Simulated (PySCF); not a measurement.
Lr2N2 at several levels of theory

Computed with PySCF 2.14.0 (density fitting, no spin-orbit coupling) at the geometry relaxed with PBE0:

```xyz
4
Lr2N2 (singlet)
Lr    0.0000    0.0000    1.4699
Lr    0.0000    0.0000   -1.4699
N     1.3763    0.0000    0.0000
N    -1.3763    0.0000    0.0000
```

| level | basis | state | HOMO (eV) | gap (eV) | charge on Lr1 (e) | population of f-type functions on Lr1 (core shells left out) | dipole about the centre of mass (D) | largest force component (eV/Å) |
| --- | --- | --- | --- | --- | --- | --- | --- | --- |
| PBE0 | Lr Stuttgart RSC 1997 with ECP60, N def2-SVP | singlet | -4.52 | 2.40 | 0.57 | 14.05 | 0.00 | 0.01 |
| BP86 | the same | singlet | -3.82 | 0.81 | 0.47 | 14.03 | 0.00 | 0.51 |
| M06-L | the same | singlet | -3.37 | 1.52 | 0.62 | 14.04 | 0.00 | 0.35 |
| revPBE | the same | singlet | -3.57 | 0.79 | 0.50 | 14.03 | 0.00 | 0.68 |
| PBE0 | Lr Stuttgart RSC 1997 with ECP60, N def2-TZVP | singlet | -4.51 | 2.39 | 0.86 | 14.00 | 0.00 | 0.12 |

Charges are Mulliken's, which hang on the basis. The relaxation used the grid (50, 194), these runs (75, 302) or, all-electron (x2c bases, spin-free X2C Hamiltonian), (99, 590).

Question: What does TPSSh with Lr Stuttgart RSC 1997 with ECP60, N def2-SVP give here?

Answer: state singlet, HOMO (eV) -3.90, gap (eV) 1.55, charge on Lr1 (e) 0.57, population of f-type functions on Lr1 (core shells left out) 14.03, dipole about the centre of mass (D) 0.00, largest force component (eV/Å) 0.22. Time: 16 s on 4 threads of AMD EPYC 9R45 96-Core Processor (Zen 5) (shared host), from an already converged density.

In the first row's basis the gap widens with exact exchange: 0.8 to 1.5 eV for revPBE, BP86, M06-L (none); 1.6 to 2.4 eV for TPSSh, PBE0 (a fixed share).

Small gap, closed shell not tested for a spin-broken solution: BP86, TPSSh, revPBE.
